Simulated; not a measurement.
# Molecular dynamics of HF

input.yaml

```yaml
crystal:
  lattice:
    - [7.41686, 0.0, 0.0]
    - [0.0, 7.41686, 0.0]
    - [0.0, 0.0, 7.41686]
  atoms:
    - { symbol: F, position: [0.79316441, 0.13737377, 0.67532042] }
    - { symbol: H, position: [0.87680616, 0.1989604, 0.75258794] }
    - { symbol: F, position: [0.01207953, 0.29841841, 0.24868886] }
    - { symbol: H, position: [0.01608994, 0.29204825, 0.11900475] }
    - { symbol: F, position: [0.69369165, 0.50994325, -0.00615572] }
    - { symbol: H, position: [0.61038311, 0.42904874, 0.05795942] }
    - { symbol: F, position: [0.77820183, 0.82257548, 0.80381] }
    - { symbol: H, position: [0.79104743, 0.93609817, 0.741594] }
    - { symbol: F, position: [0.26546623, 0.27006628, 0.46485414] }
    - { symbol: H, position: [0.16929985, 0.27700684, 0.37572974] }
    - { symbol: F, position: [0.31475434, 0.81777539, 0.33689196] }
    - { symbol: H, position: [0.40180024, 0.72547715, 0.37080439] }
    - { symbol: F, position: [0.489109, 0.32315486, 0.1714475] }
    - { symbol: H, position: [0.4317767, 0.20269153, 0.14251314] }
    - { symbol: F, position: [0.16242249, 1.06185697, 0.73453763] }
    - { symbol: H, position: [0.20712149, 1.12902781, 0.63530609] }
    - { symbol: F, position: [0.51317626, 0.56586552, 0.43904672] }
    - { symbol: H, position: [0.46654745, 0.45167144, 0.40297686] }
    - { symbol: F, position: [0.68370949, 0.92797033, 0.11827906] }
    - { symbol: H, position: [0.71580304, 0.87740889, 0.0034315] }
    - { symbol: F, position: [0.32326403, 0.05673067, 0.11348005] }
    - { symbol: H, position: [0.33865998, -0.04441143, 0.1987847] }
    - { symbol: F, position: [0.95314891, 0.33683832, 0.91326601] }
    - { symbol: H, position: [0.84714213, 0.41685318, 0.94052436] }
basis:
  ecutwfc: 420.0
kpoints:
  mp_grid: { grid: [1, 1, 1] }
hamiltonian:
  xc: pbe
  dispersion: d3bj
scf:
  occupations: { method: fermi_dirac, width: 0.02 }
  lower_state_search: "off"
md:
  timestep: 0.5
  n_steps: 300
  ensemble: nvt_langevin
  temperature: 350.0
  initial_velocities: maxwell_boltzmann
  seed: 58925
  friction: 0.02
```

Run as:

```bash
$ dft run input.yaml --threads 1 --pin off --max-ram 3072MiB --backend cpu --events-out ev --progress --plain --runs-dir out
```

It starts from a partly relaxed structure (largest force component 0.10 eV/Å).

Output, in part (step lines):

```
md step     0: t =     0.00 fs  T =   335.4 K  F+E_penalty+E_count = -9894.99402556 eV  E_kin = 1.040543 eV  (7 SCF iters)
md step     1: t =     0.50 fs  T =   333.7 K  F+E_penalty+E_count = -9894.97197632 eV  E_kin = 1.035099 eV  (7 SCF iters)
md step     2: t =     1.00 fs  T =   325.9 K  F+E_penalty+E_count = -9894.91878897 eV  E_kin = 1.010905 eV  (7 SCF iters)
md step     3: t =     1.50 fs  T =   313.1 K  F+E_penalty+E_count = -9894.85224478 eV  E_kin = 0.971301 eV  (7 SCF iters)
md step     4: t =     2.00 fs  T =   299.0 K  F+E_penalty+E_count = -9894.78613789 eV  E_kin = 0.927584 eV  (7 SCF iters)
md step     5: t =     2.50 fs  T =   281.4 K  F+E_penalty+E_count = -9894.72930830 eV  E_kin = 0.873088 eV  (5 SCF iters)
md step     6: t =     3.00 fs  T =   290.4 K  F+E_penalty+E_count = -9894.69253001 eV  E_kin = 0.901030 eV  (5 SCF iters)
md step     7: t =     3.50 fs  T =   297.4 K  F+E_penalty+E_count = -9894.67579855 eV  E_kin = 0.922681 eV  (5 SCF iters)
[... lines left out ...]
md step   300: t =   150.00 fs  T =   367.4 K  F+E_penalty+E_count = -9894.31354493 eV  E_kin = 1.139668 eV  (7 SCF iters)
```

The steps, from the saved trajectory:

```json
{"time (fs)": "0.0", "T (K)": "335", "potential energy less start (eV)": "0.000"}
{"time (fs)": "5.0", "T (K)": "343", "potential energy less start (eV)": "0.274"}
{"time (fs)": "10.0", "T (K)": "313", "potential energy less start (eV)": "0.434"}
{"time (fs)": "15.0", "T (K)": "301", "potential energy less start (eV)": "0.540"}
{"time (fs)": "20.0", "T (K)": "316", "potential energy less start (eV)": "0.551"}
{"time (fs)": "25.0", "T (K)": "305", "potential energy less start (eV)": "0.630"}
{"time (fs)": "30.0", "T (K)": "273", "potential energy less start (eV)": "0.710"}
{"time (fs)": "35.0", "T (K)": "253", "potential energy less start (eV)": "0.761"}
{"time (fs)": "40.0", "T (K)": "302", "potential energy less start (eV)": "0.711"}
{"time (fs)": "45.0", "T (K)": "280", "potential energy less start (eV)": "0.780"}
{"time (fs)": "50.0", "T (K)": "259", "potential energy less start (eV)": "0.795"}
{"time (fs)": "55.0", "T (K)": "235", "potential energy less start (eV)": "0.862"}
{"time (fs)": "60.0", "T (K)": "230", "potential energy less start (eV)": "0.785"}
{"time (fs)": "65.0", "T (K)": "253", "potential energy less start (eV)": "0.719"}
{"time (fs)": "70.0", "T (K)": "282", "potential energy less start (eV)": "0.667"}
{"time (fs)": "75.0", "T (K)": "340", "potential energy less start (eV)": "0.633"}
{"time (fs)": "80.0", "T (K)": "368", "potential energy less start (eV)": "0.664"}
{"time (fs)": "85.0", "T (K)": "342", "potential energy less start (eV)": "0.852"}
{"time (fs)": "90.0", "T (K)": "310", "potential energy less start (eV)": "0.982"}
{"time (fs)": "95.0", "T (K)": "294", "potential energy less start (eV)": "0.915"}
{"time (fs)": "100.0", "T (K)": "320", "potential energy less start (eV)": "0.758"}
{"time (fs)": "105.0", "T (K)": "312", "potential energy less start (eV)": "0.684"}
{"time (fs)": "110.0", "T (K)": "321", "potential energy less start (eV)": "0.894"}
{"time (fs)": "115.0", "T (K)": "276", "potential energy less start (eV)": "1.022"}
{"time (fs)": "120.0", "T (K)": "402", "potential energy less start (eV)": "0.905"}
{"time (fs)": "125.0", "T (K)": "453", "potential energy less start (eV)": "0.709"}
{"time (fs)": "130.0", "T (K)": "399", "potential energy less start (eV)": "0.769"}
{"time (fs)": "135.0", "T (K)": "374", "potential energy less start (eV)": "0.869"}
{"time (fs)": "140.0", "T (K)": "434", "potential energy less start (eV)": "0.872"}
{"time (fs)": "145.0", "T (K)": "348", "potential energy less start (eV)": "0.736"}
{"time (fs)": "150.0", "T (K)": "367", "potential energy less start (eV)": "0.680"}
```

All steps were run. A run of 0.15 ps of so small a system gives no equilibrium averages. Limits of this set-up: coarse k mesh.

Mean squared displacements from the first frame to the last, about the centre of mass: F 0.19 Å², H 0.21 Å².

Last frame:

```xyz
24
Lattice="7.4169 0.0000 0.0000 0.0000 7.4169 0.0000 0.0000 0.0000 7.4169" Properties=species:S:1:pos:R:3
F 5.931 0.952 4.395
H 6.776 0.752 4.814
F -0.071 2.408 2.035
H -0.093 2.170 1.042
F 5.326 3.946 0.587
H 4.540 3.370 0.724
F 6.156 6.220 5.824
H 5.735 6.942 5.316
F 1.987 2.024 3.246
H 1.116 2.075 2.768
F 1.992 6.149 2.367
H 2.573 5.458 2.783
F 3.574 2.567 1.222
H 3.308 1.623 0.946
F 0.924 7.930 5.248
H 1.564 8.221 4.572
F 3.201 4.261 3.328
H 2.744 3.410 3.080
F 5.324 7.264 0.615
H 5.653 6.650 -0.045
F 2.761 0.329 0.657
H 2.692 -0.255 1.409
F 7.075 2.293 6.917
H 6.325 2.885 7.082
```

Run time: 10 min on 1 thread of Arm Neoverse V1 (shared host), peak memory 0.4 GiB.
